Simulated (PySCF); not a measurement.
Finite-field polarisability of Ru²⁺ (ruthenium, charge +2)

[Kr] 4d6, high-spin 5D determinant. Calculation: PySCF 2.14, in aug-cc-pVTZ-PP with ECP28MDF (6s6p5d3f2g, 88 functions); a scalar-relativistic core potential. Frozen: 4s2 4p6. Energy changes in a uniform field (μhartree):

```tsv
axis	F (au)	HF	MP2	CCSD	CCSD(T)
x	0.0051	-100.912	-104.770	-105.080	-105.844
x	0.0102	-403.744	-419.191	-420.432	-423.491
z	0.0054	-100.674	-102.781	-103.163	-103.673
z	0.0108	-402.821	-411.257	-412.790	-414.834
```

By symmetry the remaining axis equals x.

(1) Derive α along x at CCSD(T) from the two fields.

(2) And the mean polarisability at each level?

## Answers

(1) With ΔE = −αF²/2 − γF⁴/24, α = −(16 ΔE(F) − ΔE(2F))/(6F²) = 8.138 bohr³.

(2) The components xx, yy, zz at CCSD(T) are 8.138, 8.138, 7.110, the third axis being equal by symmetry to one of the two computed. Means: HF 7.474, MP2 7.720, CCSD 7.744, CCSD(T) 7.795 bohr³.
